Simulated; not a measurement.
Au3+, 76 electrons, occupied as [Kr] 4d10 4f14 5s1.75 5p6 5d8.25 (fractional occupations, a model configuration). All-electron calculation, scalar-relativistic Kohn-Sham, PBE, spin-polarised, spherical densities, point nucleus; open shells are filled with parallel spins first (spin-orbit coupling, left out, can overturn this in heavy ions). Program: a radial shooting solver on a logarithmic mesh with Libxc functionals.

Unscreened Slater integrals over Kohn-Sham orbitals (hartree). They are taken over the spin-up orbitals. Empty in this configuration: 6s.

integral,value
"F0(5d,5d)",0.63448
"F2(5d,5d)",0.33220
"F4(5d,5d)",0.22116
"F0(5d,5p)",0.71638
"F2(5d,5p)",0.35841
"G1(5d,5p)",0.43275
"G3(5d,5p)",0.26876
"F0(5d,4f)",0.81749
"F2(5d,4f)",0.19397
"F4(5d,4f)",0.090673
"G1(5d,4f)",0.062350
"G3(5d,4f)",0.059490
"G5(5d,4f)",0.047818
"F0(5d,6s)",0.46281
"G2(5d,6s)",0.10936
"F0(5p,5p)",0.84801
"F2(5p,5p)",0.45791
"F0(5p,4f)",1.0444
"F2(5p,4f)",0.32470
"G2(5p,4f)",0.12230
"G4(5p,4f)",0.10392
"F0(5p,6s)",0.48642
"G1(5p,6s)",0.040644
"F0(4f,4f)",1.8356
"F2(4f,4f)",0.91226
"F4(4f,4f)",0.58104
"F6(4f,4f)",0.42060
"F0(4f,6s)",0.52009
"G3(4f,6s)",0.016550
"F0(6s,6s)",0.39725

Derived for the open shells (J is the average intra-shell exchange parameter used in DFT+U). 5d: Racah B = F2/49 - 5 F4/441 = 0.004272 hartree, C = 35 F4/441 = 0.01755 hartree, C/B = 4.11, F4/F2 = 0.666, J = (F2 + F4)/14 = 0.03953 hartree.

Timing: the run behind this took 0.36 s on one thread (processor not recorded).
